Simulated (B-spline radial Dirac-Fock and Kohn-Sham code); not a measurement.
Method: multi-electron Dirac-Fock with separately optimised hole states, Breit and Lamb-shift corrections added in first order. Computed with a B-spline atomic structure program. Free atoms and ions in their tabulated ground configurations, energies from the vacuum level.

**Question.** Order these levels by binding energy, lowest first.
A. U²⁺ 3d5/2
B. Pa 3d5/2
C. Zr⁺ 2p3/2
D. Nb⁵⁺ 2p3/2
E. Lu⁴⁺ 3p1/2
F. W⁶⁺ 3s

**Answer.** C (2240.0 eV), E (2329.2 eV), D (2448.1 eV), F (2915.1 eV), B (3448.1 eV), A (3568.6 eV).

**Question.** Order these levels by binding energy, lowest first.
A. Hs³⁺ 5f5/2
B. Se³⁺ 3d5/2
C. Sg⁵⁺ 6p3/2
D. Rb³⁺ 4p
E. Md⁷⁺ 6p3/2
F. Te⁵⁺ 4d5/2

**Answer.** D (52.51 eV), A (85.10 eV), C (94.72 eV), B (101.1 eV), F (107.6 eV), E (119.0 eV).

**Question.** Order these levels by binding energy, lowest first.
A. Tc²⁺ 4p3/2
B. Bi⁺ 5p3/2
C. Mn 3s
D. Cm⁴⁺ 6p3/2
E. Pu⁺ 5d3/2
F. Pa³⁺ 5d5/2

**Answer.** D (65.26 eV), A (69.42 eV), C (100.9 eV), B (112.5 eV), F (121.8 eV), E (127.1 eV).

**Question.** Order these levels by binding energy, lowest first.
A. Er²⁺ 5p3/2
B. Np³⁺ 5f
C. Ra²⁺ 6p1/2
D. Og 7p1/2
E. Lr 5f7/2
F. Hg²⁺ 5d5/2

**Answer.** E (17.15 eV), D (18.69 eV), B (31.13 eV), F (32.98 eV), C (37.39 eV), A (43.99 eV).
